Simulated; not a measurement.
## Cost against result

Saddle point of C2H9NSi, closed shell (C₂H₉NSi (CN(C)[SiH3]) → C₂H₇NSi ([CH2][N]([CH3])[SiH2]) + H₂; bonds formed: H2–H6; bonds broken: Si1–H2, C5–H6), PBE0-D4/def2-TZVP structure:

```
13
angstrom
Si -0.3032 1.5161 0.5268
H 1.2432 1.4262 -0.7878
N -0.3389 -0.1985 0.0552
C 0.1522 -1.1679 1.0272
C -0.1380 -0.4759 -1.2237
H 1.1776 0.7964 -1.3801
H -1.2386 2.1752 -0.4363
H -0.9964 1.5196 1.8583
H 1.2082 -1.3943 0.8538
H 0.0391 -0.7672 2.0333
H -0.4262 -2.0916 0.9536
H -0.6708 0.0924 -1.9735
H 0.2919 -1.4307 -1.5067
```

Barriers are electronic and count from the start structure reached by relaxing down the imaginary mode.

Computed with an electronic-structure code (basis: as named in each row); correlated methods freeze the cores. B3LYP uses VWN-RPA correlation. Extrapolation: Hartree–Fock as exp(−7.88 √X), correlation as X^−2.97.

Times are rough, for one single point on 4 threads of a shared host (Arm Neoverse V2).

The estimate by CCSD(T) at an estimated basis limit (MP2 extrapolated from triple and quadruple zeta, plus CCSD(T) − MP2 in triple zeta) is 295.9 kJ/mol.

| method | basis | time (s) | barrier (kJ/mol) | method less estimate |
| --- | --- | --- | --- | --- |
| HF | STO-3G | under 1 | 548.9 | 253.1 |
| PBE-D4 | STO-3G | under 1 | 315.9 | 20.1 |
| SPW92 | def2-SVP | under 1 | 225.5 | -70.3 |
| B3LYP-D4 | 6-31G | under 1 | 236.5 | -59.4 |
| PBE-D4 | def2-SVP | under 1 | 234.1 | -61.8 |
| PBE0-D4 | def2-SVP | under 1 | 278.5 | -17.4 |
| SPW92 | def2-TZVPP | 1 | 228.3 | -67.6 |
| PBE-D4 | def2-TZVPP | 2 | 236.0 | -59.9 |
| BLYP-D4 | def2-TZVPP | 2 | 235.0 | -60.9 |
| B3LYP-D4 | def2-TZVPP | 2 | 272.4 | -23.5 |
| BHLYP-D4 | def2-TZVPP | 2 | 324.6 | 28.7 |
| PBE0-D4 | def2-TZVPP | 2 | 279.5 | -16.4 |
| CAM-B3LYP-D4 | def2-TZVPP | 2 | 304.5 | 8.6 |
| wB97M-V | def2-SVP | 3 | 304.5 | 8.6 |
| r2SCAN-D4 | def2-TZVPP | 3 | 264.1 | -31.8 |
| CCSD(T) | def2-SVP | 4 | 300.9 | 5.0 |
| r2SCAN0-D4 | def2-TZVPP | 4 | 295.8 | -0.1 |
| PBE-QIDH | def2-TZVPP | 4 | 309.5 | 13.6 |
| B2PLYP | def2-TZVPP | 5 | 288.6 | -7.3 |
| RPA on PBE | def2-TZVPP | 6 | 288.3 | -7.6 |
| wB97X-V | def2-TZVPP | 6 | 322.3 | 26.4 |
| wB97M-V | def2-TZVPP | 6 | 304.4 | 8.5 |
| B97M-V | def2-TZVPP | 8 | 273.0 | -22.9 |
| MP2 | def2-QZVPP | 24 | 296.7 | 0.8 |
| CCSD(T) | def2-TZVPP | 110 | 294.7 | -1.1 |

All methods are single points on the PBE0-D4 structures.

No T1 diagnostic of these runs exceeds 0.020. The restricted Hartree–Fock reference is unstable towards an unrestricted one at one or more of these structures.

Labels in which every atom is bracketed show which atoms are joined, not bond orders.
